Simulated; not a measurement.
Harmonic frequencies (cm⁻¹) at PBE0-D4/def2-TZVP from the program: 80, 108, 118, 152, 189, 219, 246, 376, 489, 584, 604, 718, 724, 775, 828, 852, 895, 902, 934, 935, 938, 952, 1052, 1180, 1309, 1581, 1633, 2209, 2210, 2211, 2213, 2227, 3100, 3106, 3624, 3721.

Each molecule was computed in one conformer, which needn't be the lowest.

Problem. Which molecule is it?
A. `C[Si]1(N)C[SiH2]1`
B. `C=C[SiH2]N[SiH3]`
C. `N[SiH2]/C=C/[SiH3]`
D. `C=C(N)[SiH2][SiH3]`

Solution. C.

Wall times of runs on species here: PBE0-D4/def2-TZVP vibrational analysis (4 runs), 3.1 to 5.2 min each. They ran on 4 threads of Arm Neoverse V2 or Intel Xeon Platinum 8375C. Shared hosts; development build.
